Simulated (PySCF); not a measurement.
Cartesian coordinates in Å; atom numbers follow the order of the lines, from 1:
```xyz
13

Ru   -0.108   -0.003   -0.111
C    -0.108   -0.021    1.930
N    -0.150   -0.032    3.091
C     0.021    0.015   -2.068
O     0.124    0.027   -3.195
C     1.933    0.000   -0.063
N     3.094   -0.001   -0.074
C    -2.067   -0.007   -0.026
O    -3.196   -0.011    0.053
C     0.047    1.943    0.065
O     0.187    3.053    0.216
C     0.054   -1.952    0.035
O     0.199   -3.063    0.170
```

Calculated, not measured (PySCF 2.14): structure optimised with PBE0-D3(BJ)/def2-SVP, shielding tensors at PBE0/pcSseg-1 (def2-TZVP on Ru) (GIAO). scalar relativity only through the core potential, no solvent model, equivalent nuclei averaged, a single conformation.

References, each an isolated molecule treated in the same way: ¹³C vs TMS; NH3 for ¹⁵N; ¹⁷O against H2O.

| atoms | nucleus | count | δ (ppm) |
| --- | --- | --- | --- |
| N3/N7 | ¹⁵N | 2 | 383.5 |
| O11/O13 | ¹⁷O | 2 | 424.5 |
| O5/O9 | ¹⁷O | 2 | 421.5 |
| C4/C8 | ¹³C | 2 | ? |
| C2/C6 | ¹³C | 2 | 117.4 |
| C10/C12 | ¹³C | 2 | ? |

Task: Complete the table.

Result: 
- C4/C8: 204.7 ppm, carbon bonded to O, Ru
- C10/C12: 204.6 ppm, carbon bonded to O, Ru

Ru is described by an effective core potential, so it has no shielding of its own here; spin–orbit effects on the atoms bonded to it, which can be large, are absent, and the values of these neighbours are rough. Shifts are as computed, not scaled to solution data. Of 1211 compounds with measured shifts, 218 miss one by over three times the rms of a fit or turn the order of signals round; such compounds aren't used in these exercises. Unscaled 17O shifts of doubly bonded oxygen tend to come out too high, by tens of ppm or more. Experimental scales use liquid or dissolved standards, which lie at an offset from isolated NH3 (liquid NH3: subtract about 20 ppm) and H2O (liquid H2O: subtract about 36 ppm). Unscaled 15N shifts of sp2 nitrogen come out 20 to 40 ppm too high even then.

Run time: the PBE0/pcSseg-1 Ru:def2-TZVP NMR shielding run behind this (13 atoms in its input) needed 2.5 min (wall time) on one thread of Arm Neoverse N1, with a peak memory of 1.4 GiB. The host was shared, so the time is rough.
